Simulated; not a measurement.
Reactions of FH4NO2Si (`N[Si](O)(O)F`).

Program: an electronic-structure code. Geometries: PBE0-D4/def2-TZVP. ΔE: electronic, gas phase. CCSD(T)/CBS is the MP2 limit (def2-TZVPP, def2-QZVPP) plus CCSD(T) − MP2 in def2-TZVPP, frozen cores. This one scheme is used for every species, atoms too. DFT in def2-TZVPP. No spin–orbit coupling; open shells (•) take unrestricted orbitals. Spin–orbit coupling would lower the free atoms: a little for F. Each species was taken in one conformer, which may not be the lowest.

```
                                     reaction  ωB97M-V (kJ/mol)  PBE-D4 (kJ/mol)
           `N[Si](O)(O)F` → F• + `N[Si](O)O`•               702              679
  `N[Si](O)(O)F` + NH₃ → `N[Si](N)(O)O` + H–F                94               89
`N[Si](O)(O)F` + `CC` → `CC[Si](N)(O)F` + H₂O               118              108
             `N[Si](O)(O)F` → `OF` + `N[Si]O`               821              774
`N[Si](O)(O)F` + `BS` → `BS[Si](N)(O)F` + H₂O                66               51
  `N[Si](O)(O)F` + H₂O → `O[Si](O)(O)F` + NH₃               -43              -40
  `N[Si](O)(O)F` + H–F → `N[Si](O)(F)F` + H₂O               -40              -38
     `N[Si](O)(O)F` + H₂ → `N[SiH](O)F` + H₂O               101               92
  `N[Si](O)(O)F` + H–F → `O[Si](O)(F)F` + NH₃               -81              -76
      `N[Si](O)(O)F` → `[OH]`• + `N[Si](O)F`•               595              566
```

Give the CCSD(T)/CBS values in the same order. (An estimate is asked.)

The program gave: 705, 92, 117, 844, 63, -41, -40, 97, -80, 597 kJ/mol.

Largest T1 diagnostic: 0.015, for `BS`.

Wall-clock times of runs on species here (2 to 14 atoms): PBE-D4/def2-TZVPP single point (19 runs), 0.1 to 15 s each on 2 to 4 threads, plus one NVIDIA H100 GPU for one of the runs; PBE0-D4/def2-TZVP vibrational analysis (18 runs), 0.15 s to 3.4 min each on 2 to 4 threads. They ran on various AMD EPYC, Arm Neoverse and Intel Xeon processors (where recorded). Some hosts and some GPUs were shared, and the program was a development build.
